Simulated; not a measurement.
Question: The mean radii <r> (bohr) of the occupied orbitals of an atom or ion are listed with their occupations. All-electron calculation, non-relativistic Kohn-Sham, exchange-only PBE, spin-polarised, spherical densities, point nucleus. Program: a radial shooting solver on a logarithmic mesh with Libxc functionals.

| orbital | occ. | <r> |
|---|---|---|
| 1s up | 1 | 0.01527 |
| 1s down | 1 | 0.01527 |
| 2s up | 1 | 0.06372 |
| 2s down | 1 | 0.06372 |
| 2p up | 3 | 0.05368 |
| 2p down | 3 | 0.05368 |
| 3s up | 1 | 0.1577 |
| 3s down | 1 | 0.1577 |
| 3p up | 3 | 0.1493 |
| 3p down | 3 | 0.1493 |
| 3d up | 5 | 0.1290 |
| 3d down | 5 | 0.1289 |
| 4s up | 1 | 0.3322 |
| 4s down | 1 | 0.3322 |
| 4p up | 3 | 0.3304 |
| 4p down | 3 | 0.3303 |
| 4d up | 5 | 0.3239 |
| 4d down | 5 | 0.3238 |
| 4f up | 7 | 0.3056 |
| 4f down | 7 | 0.3056 |
| 5s up | 1 | 0.6727 |
| 5s down | 1 | 0.6720 |
| 5p up | 3 | 0.6969 |
| 5p down | 3 | 0.6962 |
| 5d up | 5 | 0.7617 |
| 5d down | 5 | 0.7611 |
| 6s up | 1 | 1.535 |
| 6s down | 1 | 1.548 |
| 6p up | 3 | 1.737 |
| 6p down | 3 | 1.758 |
| 5f up | 7 | 1.047 |
| 5f down | 4 | 1.061 |

Name the element and its charge. Open shells, if any, are filled with parallel spins first.

Answer: Z = 99, einsteinium, charge +2: Es2+ in [Rn] 5f11. The 1s radius gives Z: for a bare nucleus <r> = 1.5/Z, 0.01515 bohr for Z = 99, and screening makes it slightly larger (0.01527 here). The occupations add up to 97, and the charge is Z minus that.

The calculation behind this took 0.29 s (wall time) on one thread (processor not recorded).
